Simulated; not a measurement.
Neutral radium inside a hard spherical wall (all orbitals vanish at R), configuration held at [Rn] 7s2 and not refilled when levels cross. Method: scalar-relativistic Kohn-Sham, LDA (Slater exchange, Perdew-Wang correlation), spin-polarised, spherical densities, finite nucleus; Fermi nuclear charge, rms radius 5.7211 fm; computed with a radial shooting solver on a logarithmic mesh with Libxc functionals. Eigenvalues in eV for spin up, with the zero of energy where the potential of the charges vanishes at infinity; a dash marks a level that is unbound or too diffuse for the functional's potential to be trusted. A positive occupied level is held by the wall or, in an anion where self-interaction has pushed it up, behind a barrier. The pressure on the wall is -dE/dV.

| R (bohr) | E (hartree) | kinetic (hartree) | e(5d) | e(6s) | e(6p) | e(7s) | e(6d, empty) | e(7p, empty) | pressure (GPa) |
|---|---|---|---|---|---|---|---|---|---|
| free | -24950.2139 | 28804.452 | -69.276 | -35.144 | -16.713 | -3.419 | -1.437 | -1.060 | 0 |
| 20 | -24950.2139 | 28804.452 | -69.276 | -35.144 | -16.713 | -3.419 | -1.437 | -1.058 | < 0.0001 |
| 15 | -24950.2138 | 28804.452 | -69.271 | -35.138 | -16.707 | -3.414 | -1.430 | -1.027 | 0.000487 |
| 12 | -24950.2130 | 28804.461 | -69.209 | -35.078 | -16.649 | -3.367 | -1.371 | -0.869 | 0.0129 |
| 10 | -24950.2086 | 28804.497 | -68.996 | -34.871 | -16.450 | -3.188 | -1.171 | -0.438 | 0.111 |
| 5 | -24949.7300 | 28806.670 | -63.809 | -30.198 | -12.118 | 5.302 | 4.815 | 13.606 | 47.5 |
| 4 | -24948.6885 | 28811.038 | -57.733 | -25.252 | -7.129 | 18.881 | 12.667 | 32.533 | 281 |
| 3.5 | -24947.2539 | 28816.682 | -51.705 | -20.311 | -1.533 | 34.678 | 21.397 | 52.841 | 788 |
| 3 | -24944.0328 | 28828.521 | -41.977 | -11.495 | 9.350 | 65.090 | 38.030 | 89.943 | 2500 |
| 1.5 | -24826.1181 | 29195.640 | 98.377 | 231.77 | 305.32 | 690.04 | 399.84 | 777.99 | 346000 |

Run times: 10 timed runs behind this took 0.26 to 0.33 s of wall time each (median 0.28 s), on one thread (processor not recorded).
